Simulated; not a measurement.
PBE exchange is replaced step by step with exact exchange (0 % is PBE, 25 % PBE0; no dispersion term), basis def2-SVP. System: the cluster ZnCu3. Charge 0, multiplicity 2. Geometry: B3LYP-D4/def2-SVP, each spin state at its own.

The relaxed quartet has other bonds than the doublet, so its gap is one between isomers.

Geometry of the doublet:

```xyz
4

Cu   -0.625    1.026   -0.257
Cu    0.636   -1.005    0.309
Cu    0.359    0.739    1.852
Zn   -0.369   -0.760   -1.904
```

The structure comes from a short search, and lower isomers may exist.

HOMO and LUMO are taken over both spins.

| exact exchange (%) | HOMO (eV) | LUMO (eV) | gap (eV) | ⟨S²⟩ | quartet − doublet (kJ/mol) |
| --- | --- | --- | --- | --- | --- |
| 10 | -3.88 | -2.76 | 1.12 | 0.755 | 78.3 |
| 15 | -3.96 | -2.57 | 1.39 | 0.756 | 78.2 |
| 40 | -4.40 | -1.71 | 2.69 | 0.760 | 73.0 |

Time and hardware: 6 timed runs behind this (inputs of 4 atoms) took 4.9 to 6 s of wall time each (median 5.5 s), on 4 threads of Intel Xeon at 2.7 GHz. The hosts were shared, so the times are rough. The program was a development build.
